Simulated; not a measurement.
The structure below was handed to an optimiser as a first guess. H6S2Si2 (intended: SMILES [SiH3]S[SiH2]S), every atom displaced at random, sigma 0.20 A.

```xyz
10

Si     1.5038     0.2308     0.1131
S      0.9664    -1.3066    -0.5507
Si    -1.3833    -1.0055    -0.0805
S     -2.0326     0.3629    -1.5875
H      1.4309     1.6071    -0.0943
H      1.2143     0.6082     1.6946
H      2.9354     0.0388     0.4644
H     -1.3815    -0.3805     1.2287
H     -2.1016    -1.8557    -0.2018
H     -1.1517     1.7005    -0.9860
```
Charge 0, spin multiplicity 1.

Calculation: PBE0/def2-TZVP, restricted.

After 29 energy evaluations the energy has fallen by 148.6 kcal/mol and the intended bonds are there. Against the start: Newly counted as bonds: S4–H10 (1.71 → 1.34 Å). The end point (C1): minimum.

Final geometry:
```xyz
10

Si     1.6858     0.2792     0.5250
S      0.7548    -1.3598    -0.4835
Si    -1.2750    -0.7739    -0.1604
S     -2.1172     0.4540    -1.6862
H      1.1079     1.5705     0.0665
H      1.5132     0.1769     1.9953
H      3.1252     0.2236     0.1757
H     -1.3524    -0.0843     1.1524
H     -2.0989    -2.0032    -0.1778
H     -1.3431     1.5169    -1.4072
```

Another start of this set ends 0.94 kcal/mol lower at this level (same bonds; that end against this one: another conformation, S–Si–S–Si torsions 52° against 91°; C1). Bonds are judged by distance (1.2 times the sum of covalent radii, 1.32 for bridging hydrogen, 1.5 where pieces are held stiffly; atoms across a flat four-ring of two O, N, S or halogen bridges, and doubly bridged s-block atoms, are not joined).
